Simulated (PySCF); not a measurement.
# Identify the compound

Molecular formula: C$_{7}$H$_{12}$O. Simulated spectra:

1H NMR (600 MHz, computed): δ 6.30 (m, 1H), 5.62 (m, 1H), 5.58 (m, 1H), 3.22 (s, 3H), 2.41 (m, 2H), 1.95 (m, 2H), 1.81 (m, 1H), 1.67 (m, 1H).

13C{1H} NMR (computed): δ 150.1, 121.1, 80.0, 50.8, 36.3, 11.7.

Level of theory: GFN2-xTB structure, shielding tensors at PBE0/pcSseg-1 (GIAO), in PySCF 2.14.0 with density-fitted response routines (relativity neglected, no solvent, averaged over atoms made equivalent by symmetry, fast rotation or ring inversion, one conformer).

δ = σ(ref) − σ, references computed at the same level: TMS for 1H (σ = 31.72 ppm) and 13C (σ = 186.93 ppm).

Q: Which of these isomers gave the spectra?
A. C=CC(=O)C(C)(C)C
B. C=CC(C)(C=C)OC
C. C=CC(=C)OC(C)C
D. O=CC1CCCCC1
E. C=CC1(OC)CCC1
F. C=C1CC[C@@]1(C)OC

A: E. 

- The formula gives 2 degrees of unsaturation (1 ring in the answer).
- 6 carbon signals for 7 carbons: some carbons are equivalent by symmetry or fast rotation.
- Carbon types of the structure: 1 × C, 1 × CH, 4 × CH2, 1 × CH3, which accounts for all hydrogens.
- δC 150.1: alkene CH; an sp2 carbon of a C=C bond.
- δC 121.1: terminal =CH2 carbon; the olefinic region.
- δC 80.0: allylic fully substituted sp3 carbon bonded to O; pulled downfield by the heteroatom.
- δC 50.8: methyl carbon bonded to O; the inductive effect lowers its shielding.
- δH 6.30: hydrogen on an alkene CH; attached to an sp2 carbon and in the plane of the double bond.

The others: C=CC(=C)OC(C)C would give 7 signals for carbon-bound and other non-exchanging H, not 8; O=CC1CCCCC1 would give 5 carbon signals, not 6; C=CC(=O)C(C)(C)C would give 5 carbon signals, not 6; C=C1CC[C@@]1(C)OC would give 7 carbon signals, not 6; C=CC(C)(C=C)OC would give 5 carbon signals, not 6.

Shifts are as computed. Against solution values, carbons near 30 ppm lie about +3 ppm off and those near 130 ppm about +5 ppm. Of 1211 compounds with measured shifts, 218 miss one by over three times the rms of a fit or turn the order of signals round; such compounds aren't used in these exercises. No couplings were computed; multiplicities are counted from neighbouring protons, with m where these are inequivalent, close in shift, in a saturated or five-membered ring or joined by F or P, and br s for small geminal =CH2 splittings.

Cost: 6 timed runs behind this (PBE0/pcSseg-1 NMR shielding; inputs of 20 atoms) took 25 to 47 s of wall time each (median 33 s), on one thread of AMD EPYC 7R13 or Arm Neoverse V1 (where recorded). Some hosts were shared, so the times are rough.
